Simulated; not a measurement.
Calculated with an electronic-structure code (gas phase, PBE0-D4/def2-TZVP geometries, no zero-point term in ΔE). CCSD(T)/CBS is the MP2 limit (def2-TZVPP, def2-QZVPP) plus CCSD(T) − MP2 in def2-TZVPP, frozen cores. This one scheme is used for every species. Functionals use def2-TZVPP. Each species was taken in one conformer, which may not be the lowest.

Consider the ligand exchange at the Al–C bond: `N=[CH][AlH][NH2]` + NH₃ → `[NH2][AlH][NH2]` + `C=N`.

Question: Is it downhill or uphill in electronic energy at CCSD(T)/CBS, and by how much? (An estimate is asked.)

Answer: the program gave: Downhill: ΔE = -0.99 eV.

Question: What do these levels give: r2SCAN-D4, PBE0-D4, ωB97M-V, B2PLYP, revPBE, BLYP? (Estimate.)

Answer: The calculation gave: r2SCAN-D4 -1.01, PBE0-D4 -0.95, ωB97M-V -0.99, B2PLYP -1.02, revPBE -0.90, BLYP -0.96 eV.

Largest T1 diagnostic among the species: 0.012.

Leaving LDA and LC-ωPBE aside and taking each functional with its dispersion term where it has one, the values, not all of them listed here, spread over 0.14 eV, from BHLYP-D4 to revPBE-D4. LDA lies −0.05 eV from PBE without D4. From BLYP to BHLYP (50 % exact exchange), in def2-TZVPP and without D4, ΔE moves by −0.09 eV. In def2-TZVPP, CCSD(T) changes the Hartree–Fock value by +0.11 eV (the triples alone add +0.02 eV) and MP2 changes it by +0.07 eV.

Wall-clock times of runs on species here (4 to 9 atoms): PBE0-D4/def2-TZVPP single point (4 runs), 0.46 to 2.1 s each; PBE0-D4/def2-TZVP vibrational analysis (4 runs), 7.5 to 90 s each. They ran on 2 to 4 threads of various AMD EPYC, Arm Neoverse and Intel Xeon processors (where recorded). Some hosts were shared with other jobs. The program was a development build.
